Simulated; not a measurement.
Yb3+, 67 electrons, occupied as [Kr] 4d10 4f13 5s2 5p5 5f1 (not the ground configuration).

All-electron calculation, Dirac Kohn-Sham, PBE, spin-unpolarised, spherical densities, finite nucleus; open shells fill j = l - 1/2 first; Fermi nuclear charge, rms radius 5.3108 fm. Program: a radial shooting solver on a logarithmic mesh with Libxc functionals.

Energy parts (eV):
total: -382887.69
kinetic: 425258.87
electron-nucleus: -947957.76
Hartree: 147788.04
exchange-correlation: -7976.84

Orbitals (lengths in bohr, moments of r in powers of bohr; r(max) is where P^2 peaks):
orbital  occ.  eigenvalue (eV)   r(max)   <1/r>       <r^4>  small-component weight
1s1/2       2        -61193.09  0.01237   80.61   7.560e-07                6.90e-02
2s1/2       2        -10397.52  0.07077   19.46   0.0001157                1.55e-02
2p1/2       2        -9920.582  0.05296   19.44  0.00007039                1.55e-02
2p3/2       4        -8873.580  0.05938   16.69  0.00009810                1.42e-02
3s1/2       2        -2376.945   0.1997   7.134    0.004344                5.03e-03
3p1/2       2        -2166.183   0.1874   7.051    0.003875                4.97e-03
3p3/2       4        -1943.962   0.2008   6.345    0.004960                4.59e-03
3d3/2       4        -1584.830   0.1581   6.233    0.003444                4.47e-03
3d5/2       6        -1536.280   0.1618   6.063    0.003715                4.36e-03
4s1/2       2        -502.1818   0.4555   2.986      0.1052                1.63e-03
4p1/2       2        -416.8266   0.4568   2.876      0.1171                1.54e-03
4p3/2       4        -366.4650   0.4852   2.631      0.1505                1.39e-03
4d3/2       4        -225.9592   0.4858   2.410      0.2049                1.21e-03
4d5/2       6        -216.7719   0.4949   2.350      0.2222                1.17e-03
4f5/2       6         -45.6087   0.4780   1.818       1.119                7.49e-04
4f7/2       7         -44.1988   0.4833   1.790       1.211                7.32e-04
5s1/2       2         -94.0524    1.059   1.138       3.520                3.45e-04
5p1/2       2         -69.8504    1.145   1.017       5.467                2.82e-04
5p3/2       3         -62.8620    1.225  0.9374       7.178                2.48e-04
5d3/2       0         -31.3072    1.571  0.6760       27.72                1.32e-04
5d5/2       0         -30.6172    1.605  0.6609       30.00                1.27e-04
5f5/2       1         -11.7625    3.835  0.2868       620.8                2.80e-05
5f7/2       0         -11.7345    3.852  0.2864       628.8                2.83e-05
6s1/2       0         -28.0605    2.556  0.4613       107.3                7.36e-05
6p1/2       0         -22.2543    2.941  0.3976       190.9                5.67e-05
6p3/2       0         -21.0787    3.139  0.3756       232.9                5.19e-05
6f5/2       0          -6.7533    7.954  0.1796        6410                1.73e-05
6f7/2       0          -6.7360    7.976  0.1792        6480                1.74e-05

The highest occupied level is 5f5/2 at -11.763 eV. The configuration is held as typed, so some empty levels lie below it. Summed over all electrons, <r^2> = 49.39 bohr^2, which gives a Langevin (diamagnetic) susceptibility term of -39.1 x 10^-6 cm^3/mol.

Run on one thread of a shared host, so times are rough (Arm Neoverse V2): 0.18 s of CPU time, 0.18 s wall, 15 iterations on 2259 mesh points.
